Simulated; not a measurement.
Lr III, configuration [Xe] 4f14 5d10 5f14 6p6 7s1 7p2 (not the ground configuration).

All-electron calculation, Dirac Kohn-Sham, exchange-only PBE, spin-unpolarised, spherical densities, point nucleus; open shells fill j = l - 1/2 first. Program: a radial shooting solver on a logarithmic mesh with Libxc functionals.

Energy parts (eV):
part                   energy
total             -1027841.39
kinetic            1367128.13
electron-nucleus  -2752192.12
Hartree             373210.74
exchange            -15988.13

Orbitals (lengths in bohr, moments of r in powers of bohr; <r^-3> diverges for s and p1/2; r(90%) holds 90 % of the orbital's charge):
| orbital | occ. | eigenvalue (eV) | <r^-3> | r(90%) |
|---|---|---|---|---|
| 1s1/2 | 2 | -153881.7 | - | 0.0214 |
| 2s1/2 | 2 | -30084.48 | - | 0.0750 |
| 2p1/2 | 2 | -29085.43 | - | 0.0643 |
| 2p3/2 | 4 | -22238.68 | 53700 | 0.0801 |
| 3s1/2 | 2 | -7875.731 | - | 0.183 |
| 3p1/2 | 2 | -7427.166 | - | 0.175 |
| 3p3/2 | 4 | -5803.115 | 14010 | 0.204 |
| 3d3/2 | 4 | -5136.804 | 2523 | 0.181 |
| 3d5/2 | 6 | -4833.325 | 1800 | 0.189 |
| 4s1/2 | 2 | -2154.127 | - | 0.380 |
| 4p1/2 | 2 | -1946.644 | - | 0.380 |
| 4p3/2 | 4 | -1499.947 | 3934 | 0.435 |
| 4d3/2 | 4 | -1184.501 | 681.0 | 0.435 |
| 4d5/2 | 6 | -1106.919 | 470.7 | 0.451 |
| 4f5/2 | 6 | -691.1848 | 123.8 | 0.440 |
| 4f7/2 | 8 | -669.2604 | 113.9 | 0.447 |
| 5s1/2 | 2 | -527.0224 | - | 0.754 |
| 5p1/2 | 2 | -440.3366 | - | 0.781 |
| 5p3/2 | 4 | -321.6807 | 1037 | 0.899 |
| 5d3/2 | 4 | -197.8787 | 155.7 | 0.995 |
| 5d5/2 | 6 | -180.5476 | 105.3 | 1.04 |
| 6p1/2 | 2 | -72.2010 | - | 1.81 |
| 6p3/2 | 4 | -51.7958 | 168.2 | 2.16 |
| 5f5/2 | 6 | -42.4167 | 16.54 | 1.46 |
| 5f7/2 | 8 | -39.6244 | 14.79 | 1.51 |
| 7s1/2 | 1 | -21.9878 | - | 3.90 |
| 7p1/2 | 2 | -15.9636 | - | 4.61 |
| 7p3/2 | 0 | -13.1022 | 24.62 | 5.37 |

The highest occupied level is 7p1/2 at -15.964 eV. The density falls to 0.001 e/bohr^3 at r = 4.70 bohr.

Run on one thread of a shared host, so times are rough (Arm Neoverse V2): 0.22 s of CPU time, 0.22 s wall, 15 iterations on 2626 mesh points.
